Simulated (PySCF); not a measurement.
# Structure from NMR data

The spectra below were simulated for a compound C5H7NO2Si.

1H NMR (300 MHz, computed): δ 4.97 (m, 1H), 4.66 (m, 1H), 4.61 (m, 1H), 4.37 (m, 1H), 3.08 (m, 1H), 2.95 (m, 1H), 2.67 (m, 1H).

13C{1H} NMR (computed): δ 243.9 (C), 122.2 (C), 69.7 (CH2), 59.2 (CH2), 30.9 (CH).

Computed data (PySCF): GFN2-xTB structure, GIAO PBE0/pcSseg-1 shieldings. Isolated molecule, single conformer, no relativistic terms.

δ = σ(ref) − σ, references computed at the same level: 1H and 13C vs TMS.

Task: Which of these isomers gave the spectra?
A. N#C[C@@H]1CO[SiH2]C(=O)C1
B. C=CC(=O)[C@@H](C#N)O[SiH3]
C. C=C(C#N)C[SiH2]OC=O
D. O[Si@H]1OCc2cccn21
E. [H]/N=C(/CC#C[SiH3])C(=O)O
F. C=N[C@H]([SiH3])C(=C=O)C=O

Result: A. 

- Rings plus π bonds: 4 (1 ring in the answer).
- 5 carbon signals for 5 carbons: no two carbons are equivalent.
- Carbon types of the structure: 2 × C, 1 × CH, 2 × CH2, leaving 2 H on heteroatoms.
- δC 243.9: carbonyl carbon.
- δC 122.2: nitrile carbon; this is the usual window of a C≡N carbon, which has no attached hydrogen.
- δC 69.7: sp3 CH2 bonded to O; pulled downfield by the heteroatom.
- δC 59.2: sp3 CH2 α to a carbonyl; α to the electron-withdrawing carbonyl group.
- δH 3.08, 2.67: hydrogen on an sp3 CH2 α to a carbonyl; α to C=O.

The others: [H]/N=C(/CC#C[SiH3])C(=O)O would give 2 signals for carbon-bound and other non-exchanging H, not 7; C=N[C@H]([SiH3])C(=C=O)C=O would give 5 signals for carbon-bound and other non-exchanging H, not 7; C=C(C#N)C[SiH2]OC=O would give 5 signals for carbon-bound and other non-exchanging H, not 7; O[Si@H]1OCc2cccn21 would give 6 signals for carbon-bound and other non-exchanging H, not 7; C=CC(=O)[C@@H](C#N)O[SiH3] would give 5 signals for carbon-bound and other non-exchanging H, not 7.

Shifts are as computed. Against solution values, carbons near 30 ppm lie about +3 ppm off and those near 130 ppm about +5 ppm. Of 1211 compounds with measured shifts, 218 miss one by over three times the rms of a fit or turn the order of signals round; such compounds aren't used in these exercises. No couplings were computed; multiplicities are counted from neighbouring protons, with m where these are inequivalent, close in shift, in a saturated or five-membered ring or joined by F or P, and br s for small geminal =CH2 splittings.

Time and hardware: 6 timed runs behind this (PBE0/pcSseg-1 NMR shielding; inputs of 16 atoms) took 24 to 46 s of wall time each (median 36 s), on one thread of various Arm Neoverse and Intel Xeon processors. The hosts were shared with other jobs, which can slow a run.
